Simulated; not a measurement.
# Energy profile

The step: C₂H₇ClSi (C[SiH](C)Cl) + H₂ → C₂H₈Si (C[SiH2]C) + HCl; bonds formed: Si1–H7, Cl2–H6; bonds broken: Si1–Cl2, H6–H7 (atoms numbered as in the saddle structure below).

```xyz
13
angstrom
Si 0.1849 0.0700 -0.4705
Cl 1.5498 2.2151 -0.7972
C -1.1165 1.0908 0.3635
C -0.0115 -1.7160 0.0762
H 0.3009 0.0086 -1.9409
H 1.7769 0.7442 0.1392
H 1.6427 -0.0502 0.4842
H -0.7337 1.4782 1.3106
H -2.0005 0.4816 0.5705
H -1.3820 1.9470 -0.2558
H -0.0923 -1.8180 1.1614
H -0.9322 -2.1087 -0.3704
H 0.8134 -2.3425 -0.2710
```

Electronic energies by CCSD(T) at an estimated basis limit (MP2 extrapolated from triple and quadruple zeta, plus CCSD(T) − MP2 in triple zeta), on PBE0-D4/def2-TZVP structures; C₂H₉ClSi, closed shell; no counterpoise correction. Basis: def2-TZVPP and def2-QZVPP; cores frozen in the correlated methods. Extrapolation: Hartree–Fock as exp(−7.88 √X), correlation as X^−2.97.

(1) Give the profile in kcal/mol, counted from the separated reactants. (An estimate is asked for; the value comes from the calculation.)

No T1 diagnostic of these runs exceeds 0.011.

## Answers

(1) The calculation gives:
```tsv
point	kcal/mol
separated: C₂H₇ClSi (linked as [CH3][SiH]([CH3])[Cl]; Si1, Cl2, C3, C4, H5, H8, H9, H10, H11, H12, H13; singlet) + H₂ (H6, H7; singlet)	0.00
start structure	-0.70
saddle	55.62
end structure	19.76
separated: C₂H₈Si (linked as [CH3][SiH2][CH3]; Si1, C3, C4, H5, H7, H8, H9, H10, H11, H12, H13; singlet) + HCl (Cl2, H6; singlet)	21.75
```

For scale, one of the runs: CCSD(T)/def2-TZVPP, 272 basis functions, launched by `dft run in.yaml --threads 8 --pin off --events-out ev --progress --plain --max-ram 19148MiB`. Hardware: 8 CPU threads of an AMD EPYC 7R43, shared host. Wall time 68 s; peak host memory 6.9 GiB.
